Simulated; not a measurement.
## CH3BrClSi+: where a starting geometry ends

The starting geometry of this gas-phase singlet was optimised with GFN2-xTB.

```xyz
7

C    -0.6546   -1.1236   -0.5201
Br   -1.0310   -0.4574    1.3263
Cl    2.6293   -0.5976   -0.5838
Si    0.8143    0.0132   -0.8719
H    -1.5657   -0.9704   -1.0998
H    -0.4452   -2.1911   -0.4437
H     0.3867    1.3643   -1.1902
```

Predict what it relaxes into with B3LYP-D3(BJ)/def2-SVP.

A new bond forms, giving a structure with Br2 bridging C1 and Si4, given below by its coordinates. Contacts that close: Br2–Si4 (2.91 → 2.41 Å).

The energy falls by 0.40 eV over 10 steps:

```json
{"step": "1", "E − E(last) (eV)": "0.397"}
{"step": "2", "E − E(last) (eV)": "0.118"}
{"step": "3", "E − E(last) (eV)": "0.033"}
{"step": "4", "E − E(last) (eV)": "0.024"}
{"step": "5", "E − E(last) (eV)": "0.008"}
{"step": "6", "E − E(last) (eV)": "0.001"}
{"step": "7", "E − E(last) (eV)": "0.000"}
{"step": "8", "E − E(last) (eV)": "0.000"}
{"step": "9", "E − E(last) (eV)": "0.000"}
{"step": "10", "E − E(last) (eV)": "0.000"}
```

Final geometry (Å):

| atom | x (Å) | y (Å) | z (Å) |
| --- | --- | --- | --- |
| C | -0.6893 | -1.2086 | -0.6348 |
| Br | -0.7220 | -0.3321 | 1.2296 |
| Cl | 2.5596 | -0.5668 | -0.4663 |
| Si | 0.6690 | 0.0320 | -0.7047 |
| H | -1.6573 | -1.0092 | -1.1113 |
| H | -0.4559 | -2.2711 | -0.4955 |
| H | 0.4295 | 1.3932 | -1.2003 |

Frequencies at the end are all real (lowest 118 cm⁻¹). Run with an electronic-structure code, 41 s on 1 thread of Intel(R) Xeon(R) Platinum 8259CL CPU @ 2.50GHz (Skylake/Cascade Lake) (shared host).
